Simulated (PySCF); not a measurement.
[Cr(NCO)6]3- holds Cr(III), d3, at total charge -3. The structure is a PBE0-D3(BJ)/def2-SVP, IEF-PCM water geometry optimised for multiplicity 4; coordination octahedral, point group C1, metal–donor distances 2.01 Å.

Method (PySCF 2.14, density fitting): CASSCF(3,5) with orbitals averaged over all microstates of the shell, strongly contracted NEVPT2 on the averaged canonical orbitals; basis x2c-TZVPall on the metal, x2c-SVPall elsewhere; spin-free X2C; IEF-PCM water; spin-orbit coupling by state interaction with the mean-field operator over all roots.

CASSCF energies above the lowest CASSCF root:

```
    state  CASSCF / cm⁻¹
4A2g-like              0
4T2g-like          16503
4T2g-like          16506
4T2g-like          16512
 2Eg-like          18659
 2Eg-like          18659
2T1g-like          19612
2T1g-like          19613
2T1g-like          19614
4T1g-like          25263
4T1g-like          25271
4T1g-like          25274
2T2g-like          27156
2T2g-like          27157
2T2g-like          27158
2A1g-like          31924
2T2g-like          34806
2T2g-like          34809
2T2g-like          34813
2T1g-like          35788
2T1g-like          35790
2T1g-like          35793
```

Q: How does dynamic correlation (SC-NEVPT2) move these states?

A: 
| state | NEVPT2 / cm⁻¹ | shift / cm⁻¹ |
| --- | --- | --- |
| 4A2g-like | 0 | 0 |
| 4T2g-like | 19342 | +2840 |
| 4T2g-like | 19348 | +2842 |
| 4T2g-like | 19354 | +2842 |
| 2Eg-like | 16850 | -1809 |
| 2Eg-like | 16850 | -1809 |
| 2T1g-like | 17801 | -1810 |
| 2T1g-like | 17802 | -1810 |
| 2T1g-like | 17802 | -1812 |
| 4T1g-like | 27680 | +2417 |
| 4T1g-like | 27688 | +2418 |
| 4T1g-like | 27688 | +2414 |
| 2T2g-like | 24967 | -2189 |
| 2T2g-like | 24966 | -2191 |
| 2T2g-like | 24969 | -2189 |
| 2A1g-like | 33149 | +1225 |
| 2T2g-like | 35958 | +1152 |
| 2T2g-like | 35962 | +1153 |
| 2T2g-like | 35966 | +1153 |
| 2T1g-like | 36678 | +890 |
| 2T1g-like | 36681 | +891 |
| 2T1g-like | 36685 | +892 |

NEVPT2 lifts 4T2g-like from 16506 to 19348 cm⁻¹; on the d shell alone it tends to overshoot states that fill the eg-type orbitals. NEVPT2 on the d shell alone tends to put d–d bands too high for such charged or covalently bound ions.

The PySCF run behind this (19 atoms in its input) took 1.9 min (wall time) on one thread of Arm Neoverse V2, with a peak memory of 1.1 GiB. The host was shared with other jobs.
